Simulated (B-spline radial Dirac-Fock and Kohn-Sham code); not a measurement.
# Subshell cross sections of Sg⁺, photon energy 986 eV

System: seaborgium as Sg⁺, 1s2 2s2 2p6 3s2 3p6 3d10 4s2 4p6 4d10 4f14 5s2 5p6 5d10 5f14 6s2 6p6 6d3 7s2 (predicted ground configuration).

These are calculated numbers from a radial atomic solver; the model is the independent-particle Dirac-Slater model, thresholds from Dirac-Fock. The asymmetry parameter β is from the dipole term alone. Kinetic energies are from the vacuum level. Open shells are spread statistically over j, without multiplet splitting.

```tsv
subshell	electrons	binding (eV)	kinetic (eV)	σ (kb)	β
4f5/2	6	804.0	182.0	1440	0.49
4f7/2	8	778.7	207.3	1910	0.42
5s	2	618.3	367.7	20.2	0.32
5p1/2	2	520.4	465.6	13.2	-0.02
5p3/2	4	378.3	607.7	82.0	0.41
5d3/2	4	234.3	751.7	77.8	0.16
5d5/2	6	213.3	772.7	128	0.77
5f5/2	6	46.88	939.1	148	0.77
5f7/2	8	43.27	942.7	190	0.83
6s	2	111.0	875.0	5.49	0.72
6p1/2	2	76.81	909.2	3.13	0.25
6p3/2	4	50.53	935.5	14.9	0.69
6d3/2	1.2	16.09	969.9	2.33	0.40
6d5/2	1.8	14.87	971.1	3.49	0.96
7s	2	15.84	970.2	0.773	0.78
```

Branching ratios of the spin-orbit partners (statistical value in brackets): 4f 1.32 (1.33), 5p 6.20 (2.00), 5d 1.65 (1.50), 5f 1.29 (1.33), 6p 4.77 (2.00), 6d 1.50 (1.50).
